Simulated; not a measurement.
A set of 12 reactions (group exchange), with CCSD(T)/CBS values in kJ/mol:

| reaction | ΔE |
| --- | --- |
| `C#C[NH][SnH3]` + `BBC` → `C#CBBC` + `[NH2][SnH3]` | -101.2 |
| `C[O][Al]([F])[SH]` + `C=CC(F)Cl` → `[F][Al]([F])[SH]` + `C=CC(Cl)OC` | -78.8 |
| `ClBC[O][GeH3]` + `BC[SiH3]` → `BC([SiH3])BCl` + `C[O][GeH3]` | -38.2 |
| `N=CNBCl` + `C=C(C)C(C)C` → `CC(C)BCl` + `C=C(C)NC=N` | 116.7 |
| `F/C=C(\F)Br` + CH₄ → `C/C(Br)=C\F` + H–F | -78.5 |
| `[OH][Zn][O][SiH3]` + `CCl` → `[OH][Zn][CH2]Cl` + `O[SiH3]` | 75.0 |
| `F[Si](F)([SeH])[SeH]` + `CF` → `C[SeH]` + `F[Si](F)(F)[SeH]` | -133.9 |
| `[NH2][Ga]([F])[O][SiH3]` + `NC(N)(F)F` → `[NH2][Ga]([NH2])[F]` + `NC(F)(F)O[SiH3]` | 43.2 |
| `[BH2][GaH][F]` + `C[SiH2]F` → `[BH2][GaH][CH2][SiH2]F` + H–F | 87.8 |
| `CSC(=O)CCl` + BH₃ → `BC(=O)CCl` + CH₃SH | 4.2 |
| `[F][Ge]([F])([Cl])[Cl]` + `C=C(I)NC` → `[F][Ge]([Cl])([Cl])[I]` + `C=C(F)NC` | 7.6 |
| `Nc1cccc(O)c1` + CH₄ → `Cc1cccc(N)c1` + H₂O | -24.9 |

Isolated molecules relaxed with PBE0-D4/def2-TZVP; ΔE leaves out vibrations. CCSD(T)/CBS adds triple-zeta CCSD(T) − MP2 to the extrapolated MP2 energy (def2 sets, frozen cores). This one scheme is used for every species. Double bonds are as drawn, so ΔE can hold a change between cis and trans. Functionals use def2-TZVPP. B3LYP here is the variant with VWN-RPA as its local correlation; programs differ in this. def2 core potentials past Kr. For Br, Ga, Ge, I, Se, Sn outer-core shells are correlated without core-valence functions, which leaves a few kJ/mol of doubt a bond. Scalar relativity is left out up to krypton. One conformer a species, not always the lowest. Close contacts that the SMILES don't draw, and that count in the energies: Cl···B 2.37 Å in `BC(=O)CCl`.

Problem. Give the mean, mean absolute and largest difference (level minus CCSD(T)/CBS, kJ/mol) for: r2SCAN-D4, B3LYP-D4, B2PLYP, PBE, r2SCAN, PBE0, B3LYP, MP2/def2-TZVPP, SCS-MP2/def2-TZVPP, CCSD/def2-TZVPP, CCSD(T)/def2-TZVPP, HF/def2-QZVPP, HF/CBS(def2), MP2/CBS(def2). (An estimate is asked.)

Solution. Computed: 
| level | mean | mean absolute | largest |
| --- | --- | --- | --- |
| r2SCAN-D4 | 3.1 | 8.6 | 22.6 |
| B3LYP-D4 | 4.9 | 9.5 | 19.6 |
| B2PLYP | 5.0 | 7.1 | 22.2 |
| PBE | 2.3 | 12.5 | 26.3 |
| r2SCAN | 3.3 | 9.0 | 23.8 |
| PBE0 | 1.9 | 10.6 | -20.0 |
| B3LYP | 6.5 | 12.2 | 30.8 |
| MP2/def2-TZVPP | 0.6 | 4.6 | 10.9 |
| SCS-MP2/def2-TZVPP | 4.1 | 5.2 | 15.0 |
| CCSD/def2-TZVPP | 3.0 | 4.7 | 11.8 |
| CCSD(T)/def2-TZVPP | 2.1 | 2.9 | 5.0 |
| HF/def2-QZVPP | 11.7 | 16.9 | 59.2 |
| HF/CBS(def2) | 11.8 | 17.0 | 59.6 |
| MP2/CBS(def2) | -1.5 | 4.7 | -11.5 |

The largest T1 diagnostic in the set is 0.016, for `[OH][Zn][O][SiH3]` (customary mark 0.02).

CCSD(T)/CBS is a level of theory with its own doubt, and the functionals carry their triple-zeta basis error, so these figures describe this set and don't rank the functionals.

Wall-clock times of runs on species here (2 to 18 atoms): PBE0-D4/def2-TZVPP single point (46 runs), 0.15 to 13 s each on 2 to 4 threads, plus one NVIDIA H100 GPU for 4 of the runs; B3LYP-D4/def2-TZVPP single point (46 runs), 0.25 to 15 s each on 2 to 4 threads, plus one NVIDIA H100 GPU for 4 of the runs; PBE0-D4/def2-TZVP relaxation (46 runs), 0.76 s to 4.5 min each on 2 to 4 threads, plus one NVIDIA H100 GPU for 6 of the runs; PBE0-D4/def2-TZVP vibrational analysis (35 runs), 0.8 s to 7.4 min each on 2 to 4 threads, plus one NVIDIA H100 GPU for 2 of the runs. They ran on various AMD EPYC, Arm Neoverse and Intel Xeon processors (where recorded). Some hosts and some GPUs were shared, so the times are rough. The program was a development build.
